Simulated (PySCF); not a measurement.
# How methods differ on the ionisation energy of Bk(96+)

Bk(96+) 1s1 (2S) → Bk(97+) (bare nucleus), as a difference of total energies. All numbers are calculated (PySCF 2.14, the spin-free X2C one-electron Hamiltonian (Gaussian nucleus), in an uncontracted even-tempered set (16 s from 370 bohr⁻², ratio 2.2; 7 p from 560 bohr⁻², ratio 2.4; 4 d from 1700 bohr⁻², ratio 2.4; 3 f from 2500 bohr⁻², ratio 2.4; 3 g from 3800 bohr⁻², ratio 2.4)). The calculations carry no spin-orbit coupling.

| method | ionisation energy (eV) |
| --- | --- |
| UHF | 149722.1 |
| LDA | 149588.0 |
| PBE | 149763.0 |
| PBE0 | 149752.8 |
| r2SCAN | 149754.7 |
| M06-L | 149747.5 |
| TPSSh | 149755.5 |

For one electron Hartree-Fock is exact for this Hamiltonian up to the basis; QED and nuclear recoil make up the gap, and the density functionals add self-interaction.

For comparison: 149398 ± 5 eV (theoretical estimate listed by NIST; NIST Atomic Spectra Database, ionization energies).
